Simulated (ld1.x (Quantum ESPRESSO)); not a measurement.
The numbers below are computed, except where a source is named.
**Hardness and transferability of assorted potentials**

Generated with ld1.x 7.5 (TM, RRKJ, ultrasoft, PAW), atompaw 4.2 or ONCVPSP 4.0.1. The cutoff is in Ry: for ld1.x and atompaw files where the sum of valence levels is converged to 10 mRy in a Bessel basis, for ONCV files where the hardest occupied wave has 1 mHa per electron of residual kinetic energy. The error is the largest all-electron minus pseudo excitation energy over each file’s own test configurations (ionisations up to +4, promotions, holes and added fractions of an electron), all of which were solved. The labels leave out finer settings (local radius, basis sizes, second energies), which also bear on the numbers. Spin-polarised tests are not counted. The rows are a selection from randomly drawn settings: files with unsolved tests, undetermined cutoffs or missed reference levels are left out.

A true bound ghost makes a file unfit for plane-wave use even where its test errors are small: the radial tests pick states by their node count and pass the ghost by.

```tsv
element	potential	cutoff (Ry)	largest error (meV)	bound ghosts
P	PAW, LDA (PZ), scalar-relativistic, rc 1.40/1.95 (sp), local smoothed, core correction yes, reference 3s2 3p3	18	-151	none
Ar	TM, LDA (PZ), non-relativistic, rc 1.20/0.90 (sp), local s, core correction yes, reference 3s2 3p5	160	+139	none
Cr	TM semilocal, PBE, scalar-relativistic, rc 2.55/3.80/1.10 (spd), local p, core correction yes, reference 3d5 4s1 4p0	160	-772	none
Pb	RRKJ, PW91, scalar-relativistic, rc 1.75/2.85/1.40 (spd), local s, core correction yes, reference 5d10 6s2 6p2	80	-27	none
```

Q: Fill in the row for Ga: TM semilocal, PBE, scalar-relativistic, rc 1.50/1.60 (sp), local s, core correction yes, reference 4s1.5 4p0.

A: cutoff 25 Ry, largest error -55 meV, bound ghosts: none.

Q: Fill in the row for Po: RRKJ, PBE, scalar-relativistic, rc 1.85/1.70/1.25 (spd), local s, core correction no, reference 5d10 6s1.5 6p4.5.

A: cutoff 110 Ry, largest error -125 meV, bound ghosts: p.

Q: Fill in the row for Sb: PAW, PW91, scalar-relativistic, rc 2.10/2.65/1.30/2.30 (spdf), local smoothed, core correction yes, reference 4d10 5s2 5p3.

A: cutoff 90 Ry, largest error +77 meV, bound ghosts: s.

Time and hardware: 7 timed runs behind this took 0.87 to 2.9 s of wall time each (median 1.9 s), on one thread (processor not recorded).
